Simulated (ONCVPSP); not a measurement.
## An all-electron radial function and its pseudo partner (actinium (Ac))

Columns: radius, all-electron u(r) and pseudo u(r) of the 6s shell (level -40.59 eV) of actinium in the configuration [Xe] 4f14 5d10 6s2 6p6 6d1 7s2; PBE, scalar-relativistic, ONCV scheme, ONCVPSP 4.0.1.

| r (bohr) | all-electron | pseudo |
| --- | --- | --- |
| 0.182 | 0.0703 | 0.0161 |
| 0.365 | 0.0638 | 0.0720 |
| 0.548 | -0.5171 | 0.1910 |
| 0.730 | -0.3002 | 0.3667 |
| 0.912 | 0.2256 | 0.5678 |
| 1.095 | 0.6593 | 0.7511 |
| 1.277 | 0.8919 | 0.8767 |
| 1.460 | 0.9573 | 0.9253 |
| 1.642 | 0.9143 | 0.8965 |
| 1.825 | 0.8137 | 0.8087 |
| 2.007 | 0.6920 | 0.6913 |
| 2.190 | 0.5692 | 0.5691 |
| 2.372 | 0.4579 | 0.4578 |
| 2.555 | 0.3615 | 0.3615 |
| 2.738 | 0.2818 | 0.2817 |
| 2.920 | 0.2177 | 0.2177 |
| 3.102 | 0.1669 | 0.1669 |
| 3.285 | 0.1270 | 0.1270 |
| 3.468 | 0.0962 | 0.0962 |
| 3.650 | 0.0727 | 0.0727 |
| 3.832 | 0.0547 | 0.0547 |
| 4.015 | 0.0411 | 0.0410 |
| 4.198 | 0.0307 | 0.0307 |
| 4.380 | 0.0230 | 0.0230 |
| 4.562 | 0.0171 | 0.0171 |
| 4.745 | 0.0127 | 0.0127 |

(1) How many radial nodes do the two functions have?

(2) At about which radius was the pseudo-wave matched?

(3) Where does each function peak?

(4) Is the pseudo-wave norm-conserving?

Answers

(1) The all-electron 6s function has n − l − 1 = 5 (the table is too coarse to show those close to the nucleus); the pseudo-wave has 0, since the states of the same l below it are removed with the core.

(2) 2.40 bohr. The columns agree to 0.0005 from 2.19 bohr on; several derivatives are matched, so the curves merge somewhat inside the radius.

(3) Outermost all-electron maximum near 1.46 bohr, pseudo maximum near 1.46 bohr (to the table’s step).

(4) Yes: the ONCV scheme keeps the norm inside the radius equal to the all-electron one, which fixes the energy derivative of the logarithmic derivative at the level.

Cost: the ONCVPSP run behind this took 6.1 s of wall time on one thread (processor not recorded).
